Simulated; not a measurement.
Species: Ge V. Configuration: [Ar] 3d10 (the NIST ground configuration).

All-electron calculation, scalar-relativistic Kohn-Sham, PBE, spin-polarised, spherical densities, finite nucleus; Fermi nuclear charge, rms radius 4.0742 fm. Program: a radial shooting solver on a logarithmic mesh with Libxc functionals.

Energy parts (eV):
| part | energy |
|---|---|
| total | -57007.796 |
| kinetic | 58042.346 |
| electron-nucleus | -136010.045 |
| Hartree | 23091.432 |
| exchange-correlation | -2131.528 |

Orbitals (lengths in bohr, moments of r in powers of bohr; <r^-3> diverges for s and p1/2; r(90%) holds 90 % of the orbital's charge):
| orbital | occ. | eigenvalue (eV) | <r^-3> | r(90%) |
|---|---|---|---|---|
| 1s | 2 | -11011.30 | - | 0.0840 |
| 2s | 2 | -1421.013 | - | 0.325 |
| 2p | 6 | -1248.043 | 994.8 | 0.300 |
| 3s | 2 | -217.6465 | - | 0.932 |
| 3p | 6 | -164.7396 | 134.7 | 0.992 |
| 3d | 10 | -78.0358 | 14.48 | 1.20 |
| 4s | 0 | -52.2964 | - | 2.56 |
| 4p | 0 | -40.9333 | 14.82 | 2.92 |

The highest occupied level is 3d at -78.036 eV. The density falls to 0.001 e/bohr^3 at r = 2.36 bohr.

Time and hardware: the run behind this needed 0.21 s of wall time on one thread (processor not recorded).
